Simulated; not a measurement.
`C[CH2][ZnH]` + H–F → `F[CH2][ZnH]` + CH₄  (substitution at a C–C bond)

Calculated with an electronic-structure code (gas phase, PBE0-D4/def2-TZVP geometries, no zero-point term in ΔE). CCSD(T)/CBS is the MP2 limit (def2-TZVPP, def2-QZVPP) plus CCSD(T) − MP2 in def2-TZVPP, frozen cores. This one scheme is used for every species. DFT in def2-TZVPP. B3LYP here is the variant with VWN-RPA as its local correlation; programs differ in this. HSE06 is defined as in plane-wave codes. Scalar relativity is left out up to krypton.

```
             level  ΔE (kJ/mol)  difference from CCSD(T)/CBS
       LDA (SPW92)         47.8                         -6.4
            PBE-D4         41.1                        -13.1
         revPBE-D4         44.0                        -10.2
         r2SCAN-D4         38.8                        -15.4
            B97M-V         34.6                        -19.6
           PBE0-D4         46.9                         -7.3
          B3LYP-D4         35.7                        -18.5
        r2SCAN0-D4         45.1                         -9.1
          HSE06-D4         46.8                         -7.4
      CAM-B3LYP-D4         34.7                        -19.5
           ωB97X-V         37.9                        -16.3
            B2PLYP         40.5                        -13.7
          PBE-QIDH         53.9                         -0.3
               PBE         37.5                        -16.7
            revPBE         33.9                        -20.3
              BLYP         23.2                        -31.0
            r2SCAN         37.9                        -16.3
              PBE0         43.7                        -10.5
             B3LYP         29.9                        -24.3
           r2SCANh         40.5                        -13.7
           r2SCAN0         44.0                        -10.2
             HSE06         43.9                        -10.3
             BHLYP         33.5                        -20.7
         CAM-B3LYP         31.5                        -22.7
RPA@PBE/def2-TZVPP         45.3                         -8.9
       HF/def2-SVP         28.9                        -25.3
      MP2/def2-SVP         57.3                          3.1
     CCSD/def2-SVP         46.0                         -8.2
  CCSD(T)/def2-SVP         47.2                         -7.0
     HF/def2-TZVPP         28.6                        -25.6
    MP2/def2-TZVPP         63.2                          9.0
SCS-MP2/def2-TZVPP         52.7                         -1.5
   CCSD/def2-TZVPP         49.8                         -4.4
CCSD(T)/def2-TZVPP         51.8                         -2.4
     HF/def2-QZVPP         28.5                        -25.7
    MP2/def2-QZVPP         64.6                         10.4
SCS-MP2/def2-QZVPP         54.3                          0.1
      HF/CBS(def2)         28.5                        -25.7
     MP2/CBS(def2)         65.6                         11.4
    CCSD/CBS(def2)         52.2                         -2.0
       CCSD(T)/CBS         54.2                            0
```

Largest T1 diagnostic among the species: 0.014.

From PBE to PBE0 (25 % exact exchange), in def2-TZVPP and without D4, ΔE moves by +6.3 kJ/mol. The D4 term adds +5.8 kJ/mol with B3LYP and +3.1 kJ/mol with PBE0; it sums over pairs of atoms, weighted by their polarisabilities, and B3LYP, whose exchange is more repulsive, gets the larger term.

Wall-clock times of runs on species here (2 to 9 atoms): CCSD(T)/def2-SVP single point (2 runs), 0.15 to 0.2 s each on 2 threads; PBE-D4/def2-TZVPP single point (4 runs), 0.2 to 3.1 s each on 2 to 4 threads; CAM-B3LYP-D4/def2-TZVPP single point (4 runs), 0.2 to 4.1 s each on 2 to 4 threads; r2SCAN-D4/def2-TZVPP single point (4 runs), 0.5 to 3.7 s each on 2 to 4 threads; wB97X-V/def2-TZVPP single point (4 runs), 0.4 to 7 s each on 2 to 4 threads; PBE0-D4/def2-TZVP vibrational analysis (4 runs), 1.2 to 71 s each on 2 to 4 threads. They ran on Arm Neoverse V2 or Intel Xeon Platinum 8175M (where recorded). Some hosts were shared, so the times are rough. The program was a development build.
